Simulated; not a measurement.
Input (PBE0/def2-TZVP):

Input:
```yaml
crystal:
  periodic: [false, false, false]
  atoms:
    - {symbol: Nb, position_ang: [0.33012928, 0.36377529, -0.22728905]}
    - {symbol: O, position_ang: [-0.88446054, 1.26817127, -0.98382573]}
    - {symbol: Cl, position_ang: [-0.37997744, -1.47412690, 1.01114454]}
basis:
  gaussian:
    orbitals: def2-TZVP
hamiltonian:
  xc: {name: PBE0}
magnetization: {spin_polarized: true, initial_magnetization: 2}
relax: {f_tol: 0.003, max_steps: 100}
```

Output:

```
Functional definition: PBE0
integrals: 0.03 GiB planned
790 factors; their error is unknown
mean field: 0.44 GiB planned
mean field evaluation 1: about -16107.7532 eV, gradient 4.8e1 eV
mean field evaluation 2: about -15966.9668 eV, gradient 1.7e2 eV
mean field evaluation 4: about -16116.1275 eV, gradient 7.6e0 eV
mean field evaluation 8: about -16116.4051 eV, gradient 1.7e-1 eV
mean field evaluation 16: about -16116.4712 eV, gradient 2.3e-3 eV
mean field evaluation 32: about -16116.4614 eV, gradient 1.2e0 eV
mean field -16116.47116444 eV, -592.2693911567 hartree, gradient 1.9e-5 eV, S^2 2.015927; 3 other end points of the search recorded, 0 dependent functions left out
the calculation of the forces begins
reference -16116.47120519 eV, -592.2693926542 hartree; 20, 18 occupied and 88, 90 virtual orbitals, 790 factors
relax step   1: F+E_penalty+E_count = -16116.47116444 eV  Δ(F+E_penalty+E_count) = +0.000e0 eV  max|allowed force component| = 6.278e-1 eV/Å  Δτ_max = 0.0000 Å  (87 SCF iters, accepted)
these checks for a lower state are left out or cut short: starts, cluster_reference, orbital_swaps, neighbouring_geometries, increment
integrals: 0.03 GiB planned
790 factors; their error is unknown
mean field: 0.44 GiB planned
mean field -16116.47710966 eV, -592.2696096395 hartree, gradient 9.0e-6 eV, S^2 2.014827; 0 other end points of the search recorded, 0 dependent functions left out
the calculation of the forces begins
reference -16116.47715048 eV, -592.2696111395 hartree; 20, 18 occupied and 88, 90 virtual orbitals, 790 factors
relax step   2: F+E_penalty+E_count = -16116.47710966 eV  Δ(F+E_penalty+E_count) = -5.945e-3 eV  max|allowed force component| = 1.252e-1 eV/Å  Δτ_max = 0.0176 Å  (68 SCF iters, accepted)
these checks for a lower state are left out or cut short: starts, cluster_reference, orbital_swaps, neighbouring_geometries, increment
integrals: 0.03 GiB planned
790 factors; their error is unknown
mean field: 0.44 GiB planned
mean field -16116.47799670 eV, -592.2696422374 hartree, gradient 2.0e-5 eV, S^2 2.014862; 0 other end points of the search recorded, 0 dependent functions left out
the calculation of the forces begins
reference -16116.47803749 eV, -592.2696437365 hartree; 20, 18 occupied and 88, 90 virtual orbitals, 790 factors
relax step   3: F+E_penalty+E_count = -16116.47799670 eV  Δ(F+E_penalty+E_count) = -8.870e-4 eV  max|allowed force component| = 5.421e-2 eV/Å  Δτ_max = 0.0090 Å  (64 SCF iters, accepted)
these checks for a lower state are left out or cut short: starts, cluster_reference, orbital_swaps, neighbouring_geometries, increment
integrals: 0.03 GiB planned
790 factors; their error is unknown
mean field: 0.44 GiB planned
mean field evaluation 64: about -16116.4781 eV, gradient 2.0e-5 eV
mean field -16116.47810928 eV, -592.2696463747 hartree, gradient 2.0e-5 eV, S^2 2.014812; 0 other end points of the search recorded, 0 dependent functions left out
the calculation of the forces begins
reference -16116.47815006 eV, -592.2696478734 hartree; 20, 18 occupied and 88, 90 virtual orbitals, 790 factors
relax step   4: F+E_penalty+E_count = -16116.47810928 eV  Δ(F+E_penalty+E_count) = -1.126e-4 eV  max|allowed force component| = 1.153e-2 eV/Å  Δτ_max = 0.0045 Å  (51 SCF iters, accepted)
these checks for a lower state are left out or cut short: starts, cluster_reference, orbital_swaps, neighbouring_geometries, increment
integrals: 0.03 GiB planned
790 factors; their error is unknown
mean field: 0.44 GiB planned
mean field -16116.47811153 eV, -592.2696464577 hartree, gradient 8.9e-6 eV, S^2 2.014795; 0 other end points of the search recorded, 0 dependent functions left out
the calculation of the forces begins
reference -16116.47815231 eV, -592.2696479563 hartree; 20, 18 occupied and 88, 90 virtual orbitals, 790 factors
relax step   5: F+E_penalty+E_count = -16116.47811153 eV  Δ(F+E_penalty+E_count) = -2.257e-6 eV  max|allowed force component| = 1.206e-3 eV/Å  Δτ_max = 0.0002 Å  (38 SCF iters, accepted)
integrals: 0.03 GiB planned
790 factors; their error is unknown
mean field: 0.44 GiB planned
mean field evaluation 96: about -16116.4781 eV, gradient 1.6e-4 eV
mean field -16116.47811153 eV, -592.2696464577 hartree, gradient 8.8e-6 eV, S^2 2.014795; 4 other end points of the search recorded, 0 dependent functions left out
the calculation of the forces begins
reference -16116.47815231 eV, -592.2696479563 hartree; 20, 18 occupied and 88, 90 virtual orbitals, 790 factors
Total energy: -16116.47815231 eV, -592.2696479563 hartree
Atom 0 at     0.325290     0.362177    -0.226609 Å, force    -0.000309     0.001206    -0.000885 eV/Å
Atom 1 at    -0.880352     1.258895    -0.976851 Å, force     0.000562    -0.000236     0.000221 eV/Å
Atom 2 at    -0.379246    -1.463253     1.003491 Å, force    -0.000254    -0.000969     0.000665 eV/Å
Dipole moment:     0.865412     0.211989    -0.069140 e Å
```

The spin state was set by rule; other spins were not relaxed.
